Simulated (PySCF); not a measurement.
In(Cl)3(NH3) (Cl3H3InN), SMILES N.[Cl][In]([Cl])[Cl] (of its parts, which are bonded in the computed structure), neutral, multiplicity 1.

Coordinates come from a B3LYP-D3(BJ)/def2-SVP optimisation. The structure was generated by enumeration; whether it is a known compound was not checked. The def2 effective core potentials stand for the cores of In; spin–orbit coupling is left out.

Two levels are set side by side: PBE/def2-TZVP (PySCF) and HF/def2-TZVP (PySCF). Same geometry, gas phase. Differences are taken from unrounded values.

| quantity | HF | PBE | PBE minus HF |
|---|---|---|---|
| orbital gap (eV) | 13.54 | 4.39 | -9.15 |
| highest occupied level (eV) | -12.05 | -7.28 | 4.78 |
| lowest empty level (eV) | 1.49 | -2.88 | -4.38 |
| dipole moment (D) | 6.03 | 5.84 | -0.18 |
| mean polarisability (bohr³) | 73.2 | 85.8 | 12.6 |

PBE's occupied levels lie high since its potential decays too fast outside the molecule; exact exchange lowers them and widens the gap. PBE's more diffuse valence density responds more strongly to a field. Differences between two approximate levels are no errors against the true value.

Rough cost on one machine, each run with all the roots and properties that it gave: HF against PBE about 1/3.
